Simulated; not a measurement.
Correlation energies from several functionals, in hartree. Species: Yb+ [Xe] 4f14 6s1; Sb [Kr] 4d10 5s2 5p3; No [Rn] 5f14 7s2; Rb+ [Kr]; Zn+ [Ar] 3d10 4s1. Calculated with a radial shooting solver on a logarithmic mesh with Libxc functionals: non-relativistic Kohn-Sham, exchange-only LDA, spin-polarised, spherical densities, point nucleus. Every spin shell is full or empty, so the densities are truly spherical. Functionals are evaluated on that one density, not self-consistently.

functional	Yb+	Sb	No	Rb+	Zn+
PW92	-7.0683	-4.8305	-10.970	-3.3246	-2.6047
PZ	-7.0714	-4.8274	-10.984	-3.3227	-2.5998
Wigner	-3.7056	-2.6476	-5.5265	-1.9181	-1.5228
PBE	-4.1014	-2.6985	-6.6105	-1.7892	-1.3731
P86	-4.6181	-3.0616	-7.4012	-2.0347	-1.5577
PW91	-4.4084	-2.9155	-7.0680	-1.9408	-1.4920
AM05	-6.6405	-4.5022	-10.390	-3.0742	-2.3997
revTPSS	-4.1361	-2.7322	-6.6570	-1.8189	-1.3966

Time and hardware: 5 timed runs behind this took 0.25 to 0.49 s of wall time each (median 0.3 s), on one thread (processor not recorded).
